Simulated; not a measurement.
The numbers below are computed, except where a source is named.
All-electron atom: Rh2+ in [Kr] 4d7. Level of theory: scalar-relativistic Kohn-Sham, exchange-only r2SCAN, spin-polarised, spherical densities, finite nucleus; open shells are filled with parallel spins first (spin-orbit coupling, left out, can overturn this in heavy ions); meta-GGA in the generalised Kohn-Sham scheme; Fermi nuclear charge, rms radius 4.4945 fm (a radial shooting solver on a logarithmic mesh with Libxc functionals).

Normalised radial functions P(r) = r R(r), r in bohr:

r           4d up
0.004868   0.0001
0.006339   0.0002
0.008321   0.0004
0.01083    0.0009
0.01422    0.0019
0.01852    0.0039
0.02431    0.0080
0.03165    0.0157
0.04154    0.0306
0.0541     0.0564
0.071      0.1006
0.09246    0.1661
0.1214     0.2566
0.158      0.3537
0.2058     0.4269
0.2701     0.4238
0.3517     0.2922
0.4616     0.0096
0.6011    -0.3545
0.789     -0.7013
1.027     -0.8814
1.348     -0.8513
1.756     -0.6661
2.305     -0.4194
3.001     -0.2123
3.939     -0.0777
5.129     -0.0200

4d up: eigenvalue -26.076 eV, 1 radial node at r = 0.465 bohr, <r> = 1.43 bohr, 90 % of the charge inside 2.24 bohr.

The run behind this took 0.17 s (wall time) on one thread (processor not recorded).
